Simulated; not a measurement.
The lead ion Pb54+, 28 electrons, occupied as [Ar] 3d10.

All-electron calculation, Dirac Kohn-Sham, SOGGA, spin-unpolarised, spherical densities, finite nucleus; Fermi nuclear charge, rms radius 5.5012 fm. Program: a radial shooting solver on a logarithmic mesh with Libxc functionals.

Energy parts (hartree):
total: -18614.2041
kinetic: 21924.0806
electron-nucleus: -43417.6510
Hartree: 3146.5381
exchange-correlation: -267.1717

Orbitals (lengths in bohr, moments of r in powers of bohr; r(90%) holds 90 % of the orbital's charge):
orbital  occ.  eigenvalue (hartree)  r(90%)  <1/r>
1s1/2       2             -3344.715  0.0294  101.2
2s1/2       2             -689.4279   0.105  25.10
2p1/2       2             -667.4815  0.0915  25.06
2p3/2       4             -586.5896   0.103  20.02
3s1/2       2             -244.5360   0.250  9.413
3p1/2       2             -234.8650   0.241  9.327
3p3/2       4             -215.9080   0.261  8.012
3d3/2       4             -200.4293   0.234  7.892
3d5/2       6             -196.3137   0.240  7.599

The highest occupied level is 3d5/2 at -5342.0 eV. The density falls to 0.001 e/bohr^3 at r = 0.58 bohr. For comparison, the ionisation energy in NIST's Atomic Spectra Database is 5414 eV (theoretical). In exact Kohn-Sham theory the highest level is minus the ionisation energy, but local and semilocal functionals leave it too shallow, through self-interaction and a potential that decays too fast; potentials with the right tail come closer. Summed over all electrons, <r^2> = 0.5857 bohr^2, which gives a Langevin (diamagnetic) susceptibility term of -0.464 x 10^-6 cm^3/mol. The electron density at the nucleus is 2.711e+06 e/bohr^3.

The run behind this took 0.07 s of wall time on one thread (processor not recorded).
